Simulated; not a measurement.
HKO (SMILES [OH][K]), singlet, geometry from GFN2-xTB (such geometries of metal compounds can be far from the true shape); HF/def2-TZVP.

A correct input:

The input:
Input:
```yaml
crystal:
  periodic: [false, false, false]
  atoms:
    - {symbol: K, position_ang: [-0.51599211, -0.25332463, -0.43505305]}
    - {symbol: O, position_ang: [1.04778559, 0.44431587, 0.88093051]}
    - {symbol: H, position_ang: [1.42156540, 1.25864102, 1.21856393]}
basis:
  gaussian:
    orbitals: def2-TZVP
hamiltonian:
  xc: hf
```

It converges to -674.63118 Eh.

Edit:
```diff
   xc: hf
+accuracy: tight
```

### Question
What happens when this is run?

### Answer
accuracy has a value that isn't offered. The program stops before any SCF cycle: `Error: YAML parse error: error: line 12 column 1: unknown variant 'tight', expected one of low, medium, high`.

Edit:
Input:
```diff
   atoms:
-    - {symbol: K, position_ang: [-0.51599211, -0.25332463, -0.43505305]}
-    - {symbol: O, position_ang: [1.04778559, 0.44431587, 0.88093051]}
-    - {symbol: H, position_ang: [1.42156540, 1.25864102, 1.21856393]}
+    - {symbol: K, position_ang: [-0.97508377, -0.47871417, -0.82213111]}
+    - {symbol: O, position_ang: [1.98002780, 0.83963531, 1.66471740]}
+    - {symbol: H, position_ang: [2.68636927, 2.37848682, 2.30275209]}
 basis:
```

### Question
What does the program do after this edit?

### Answer
Coordinates in bohr were typed under position_ang. The run ends without an error, but with the wrong result: -674.38229 Eh against -674.63118 Eh for the correct input (156.2 kcal/mol).

Edit:
```diff
   atoms:
-    - {symbol: K, position_ang: [-0.51599211, -0.25332463, -0.43505305]}
+    - {symbol: K, position: [-0.51599211, -0.25332463, -0.43505305]}
```

### Question
What does the program do after this edit?

### Answer
position was typed without its unit. The program stops before any SCF cycle: `Error: invalid value for 'crystal.atoms': an atom of a molecule in open space has symbol and position_ang alone`.

Edit:
```diff
 crystal:
-  periodic: [false, false, false]
+  periodic: [true, true, true]
   atoms:
```

### Question
Predict the outcome of the edited job.

### Answer
periodic was left true beside a Gaussian basis. The program stops before any SCF cycle: `Error: YAML parse error: error: line 2 column 3: crystal: missing field 'lattice' (a structure is typed as 'lattice' and 'atoms', a molecule's as 'atoms' in Å alone, or read from a run's directory, 'checkpoint')`.
